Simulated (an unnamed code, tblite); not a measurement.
Two members of one family ((ring)Co(CO)2), computed with the unnamed code in the gas phase. The two geometries come from different levels. Binding counts from free atoms in the multiplicity of their measured ground term, without zero-point energy. Singlets are spin-restricted. Names give formal oxidation states. A dash marks a value that wasn't run or was left out as unsound. The structures are stationary points that may keep the symmetry of their start. Remarks come from the PBE and PBE0 runs and from stability tests at other levels; not every state was tested. HOMO above LUMO (over both spins in singlets and doublets, within one spin in higher multiplets; at PBE or PBE0), or a gap under 0.15 eV within one spin, warns that the state may not be the lowest or that an electron is smeared out.

First: Co(C5H4Br)(CO)2 (singlet, charge 0, r2SCAN-D4/def2-SVP geometry).

```xyz
15

Co    0.256    0.245   -0.622
C    -1.284    0.167    0.745
Br   -2.958    1.016    0.662
C    -1.020   -1.166    0.287
C     0.338   -1.424    0.600
C     0.886   -0.272    1.288
C    -0.124    0.712    1.398
H    -1.728   -1.824   -0.213
H     0.884   -2.338    0.366
H     1.911   -0.180    1.651
H    -0.055    1.693    1.865
C    -0.467    1.330   -1.753
O    -0.962    2.056   -2.501
C     1.684    0.057   -1.569
O     2.640   -0.070   -2.205
```

```json
{"level": "LDA (SPW92)/def2-TZVP", "HOMO (eV)": "-5.53", "LUMO (eV)": "-2.99", "gap (eV)": "2.54", "vertical IE (eV)": "8.14", "binding per atom (eV)": "6.02"}
{"level": "PBE-D4/def2-SVP", "HOMO (eV)": "-5.09", "LUMO (eV)": "-2.55", "gap (eV)": "2.54", "vertical IE (eV)": "–", "binding per atom (eV)": "5.42"}
{"level": "PBE-D4/def2-TZVP", "HOMO (eV)": "-5.27", "LUMO (eV)": "-2.71", "gap (eV)": "2.56", "vertical IE (eV)": "7.85", "binding per atom (eV)": "5.30"}
{"level": "PBE0-D4/def2-SVP", "HOMO (eV)": "-6.24", "LUMO (eV)": "-1.14", "gap (eV)": "5.09", "vertical IE (eV)": "–", "binding per atom (eV)": "5.10"}
{"level": "PBE0-D4/def2-TZVP", "HOMO (eV)": "-6.35", "LUMO (eV)": "-1.27", "gap (eV)": "5.08", "vertical IE (eV)": "7.73", "binding per atom (eV)": "5.02"}
```

Metal–donor distances: 7 × C 1.72 to 2.11 Å. The relaxed triplet lies at 0.52 eV (HSE06-D4/def2-TZVP) to 1.78 eV (LDA (SPW92)/def2-TZVP) from the singlet. Remarks: restricted SCF unstable in HF.

Second: Co(C5H4SeMe)(CO)2 (singlet, charge 0, PBE-D4/def2-SVP geometry).

Cartesian coordinates in Å:
```
Co 1.0233 1.1912 0.0198
C -0.4444 -0.2414 -0.1976
Se -1.8003 -0.2578 -1.5556
C -2.6174 -1.9624 -1.0060
C -0.5761 0.3476 1.1136
C 0.6609 0.1361 1.7830
C 1.5380 -0.6429 0.9167
C 0.8541 -0.8908 -0.2978
H -3.4459 -2.1536 -1.7153
H -3.0217 -1.8864 0.0213
H -1.8787 -2.7841 -1.0714
H -1.4570 0.8798 1.4891
H 0.9188 0.4882 2.7890
H 2.5572 -0.9597 1.1666
H 1.2223 -1.4359 -1.1736
C 2.2414 2.2943 0.5556
O 3.0638 3.0305 0.9259
C 0.6954 2.1132 -1.4033
O 0.4664 2.7343 -2.3602
```

Estimate how these quantities change from the first to the second (second minus first).


| level | Δ HOMO (eV) | Δ LUMO (eV) | Δ gap (eV) | Δ vertical IE (eV) | Δ binding per atom (eV) |
| --- | --- | --- | --- | --- | --- |
| LDA (SPW92)/def2-TZVP | 0.12 | 0.08 | -0.04 | -0.40 | -0.32 |
| PBE-D4/def2-SVP | 0.09 | 0.05 | -0.04 | – | -0.28 |
| PBE-D4/def2-TZVP | 0.10 | 0.07 | -0.03 | -0.34 | -0.26 |
| PBE0-D4/def2-SVP | 0.12 | 0.08 | -0.04 | – | -0.23 |
| PBE0-D4/def2-TZVP | 0.13 | 0.10 | -0.03 | -0.14 | -0.22 |

Metal–donor distances: 7 × C 1.73 to 2.11 Å. The relaxed triplet lies at 0.61 eV (PBE0-D4/def2-TZVP) to 1.65 eV (LDA (SPW92)/def2-TZVP) from the singlet. Remarks: restricted SCF unstable in HF, gap within one spin near zero at PBE or PBE0 (+1 doublet).

Run times on AMD EPYC 7R13: PBE-D4/def2-SVP single point in the unnamed code (2 runs, 15 to 19 atoms), 3.2 to 6.5 s each on 2 threads, plus one NVIDIA H100 GPU for one of the runs; PBE0-D4/def2-TZVP single point in the unnamed code (7 runs, 15 to 19 atoms), 3.3 to 18 s each on one NVIDIA H100 GPU, with 2 threads; PBE0-D4/def2-SVP single point in the unnamed code (2 runs, 15 to 19 atoms), 3.8 to 11 s each on 2 threads, plus one NVIDIA H100 GPU for one of the runs; r2SCAN-D4/def2-TZVP single point in the unnamed code (7 runs, 15 to 19 atoms), 4.2 to 12 s each on one NVIDIA H100 GPU, with 2 threads; r2SCAN-D4/def2-SVP relaxation in the unnamed code (15 atoms), 14 s on one NVIDIA H100 GPU, with 2 threads; PBE-D4/def2-SVP relaxation in the unnamed code (19 atoms), 25 s on one NVIDIA H100 GPU, with 2 threads. This isn't a like-for-like benchmark. The hosts and some GPUs were shared, so the times are rough. The unnamed code was a development build.
